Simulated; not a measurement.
Initial-state core-level shifts of neutral berkelium when its valence configuration changes from [Rn] 5f9 7s2. Calculated with a radial shooting solver on a logarithmic mesh with Libxc functionals: Dirac Kohn-Sham, PBEsol, spin-unpolarised, spherical densities, finite nucleus; open shells fill j = l - 1/2 first; Fermi nuclear charge, rms radius 5.82 fm (estimated from 0.836 A^(1/3) + 0.57 fm). Shifts are changes of the shell-averaged eigenvalues in eV (positive: less bound); the change of the density at the nucleus, which sets a Mossbauer isomer shift, is in e/bohr^3, on a base of 9.439e+06.

valence              1s      3s      4p      6s  density at nucleus
5f8 6d1 7s2      -4.403  -4.944  -4.922  -3.309              +183.8
5f9 6d0.5 7s1.5  +0.255  +0.266  +0.268  +0.327              -106.0
5f10 7p1         +2.754  +3.188  +3.192  +2.204              -477.6
5f9 6d1 7s1      +0.427  +0.451  +0.453  +0.567              -206.1
5f9.5 7s1.5      +2.224  +2.442  +2.444  +1.932              -176.4
5f9 7s1 7p1      -1.219  -1.194  -1.197  -1.258              -173.2
5f9 7s1.5 7p0.5  -0.626  -0.613  -0.614  -0.645               -83.8
5f8.5 7s1.5 7p1  -3.817  -4.065  -4.062  -3.414               +30.4

Time and hardware: 9 timed runs behind this took 0.19 to 0.99 s of wall time each (median 0.2 s), on one thread of Arm Neoverse V2. The hosts were shared with other jobs.
